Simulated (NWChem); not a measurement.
Species: AlNH₃ClF₂; SMILES of its parts N.[F][Al]([F])[Cl]

```xyz
8

Al     0.0175    -0.2555     0.2707
F      1.5518    -0.6964     0.7626
F     -1.2558    -1.0992     0.9469
Cl    -0.3031     1.7953    -0.1307
N      0.0125    -1.0621    -1.5665
H     -0.1363    -0.3529    -2.2866
H     -0.7309    -1.7593    -1.6434
H      0.9048    -1.5251    -1.7508
```
Atoms are numbered in this order, from 1.

Level: PBE0/def2-SVP (NWChem), optimised geometry, unscaled harmonic frequencies. 

Problem. List the harmonic frequencies with IR intensities, and the thermochemistry.

Solution. 
```tsv
frequency (cm⁻¹)	IR intensity (km/mol)
119	0.1
129	8.4
139	7.8
186	3.6
226	18.7
264	84.2
463	13.3
515	78.0
644	22.4
652	55.0
810	194.6
926	150.3
1222	233.8
1617	27.0
1618	29.1
3488	29.3
3616	82.3
3618	77.8
```

```json
{
 "zero_point_energy": "28.9 kcal/mol",
 "thermal correction to the enthalpy at 298.15 K (with zero-point energy)": "34.1 kcal/mol",
 "heat capacity Cv": "22.9 cal/(mol K)",
 "entropy at 298.15 K and 1 atm (symmetry number 1)": "84.9 cal/(mol K)",
 "dipole_moment": "6.47 D"
}
```

Rigid rotor and harmonic oscillator.
